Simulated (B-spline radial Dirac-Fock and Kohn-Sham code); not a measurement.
**Dipole and non-dipole photoemission parameters of U 4f5/2**

System: the U atom, configuration 1s2 2s2 2p6 3s2 3p6 3d10 4s2 4p6 4d10 4f14 5s2 5p6 5d10 5f3 6s2 6p6 6d1 7s2; threshold 388.2 eV (tabulated edge). Method: Dirac-Hartree-Slater photoionisation with a Latter tail; cross sections with all multipoles, angular parameters from the dipole term and its interference with E2. Computed with a radial B-spline solver.

For linearly polarised light dσ/dΩ = σ/(4π) [1 + β P₂(cos θ) + (δ + γ cos²θ) sin θ cos φ], with θ from the polarisation vector and φ the angle between the beam and the projection of the electron momentum on the plane normal to the polarisation.

```
hν (eV)  σ (kb)      β       γ       δ
    400    63.7  0.026   0.007  -0.010
    551    1640  0.387  -0.017   0.001
    587    1660  0.339  -0.023   0.001
    600    1640  0.335  -0.024   0.002
    814    1130  0.516  -0.042   0.012
   1020     719  0.697  -0.036   0.026
   1190     502  0.803  -0.017   0.037
 1253.6     442  0.834  -0.008   0.040
 1486.9     284  0.924   0.035   0.054
   1490     282  0.925   0.036   0.054
   1840       ?      ?       ?       ?
   2600    54.8  1.069   0.324   0.106
   2880    39.5  1.075   0.399   0.118
   3610    18.6  1.069   0.587   0.146
   3910    14.2  1.061   0.659   0.158
   7830    1.09  0.910   1.350   0.299
 9251.7   0.568  0.860   1.518   0.347
   9990   0.418  0.836   1.595   0.371
```

Q: Give the values at 1840 eV.

A: σ = 156 kb, β = 1.005, γ = 0.119, δ = 0.072.
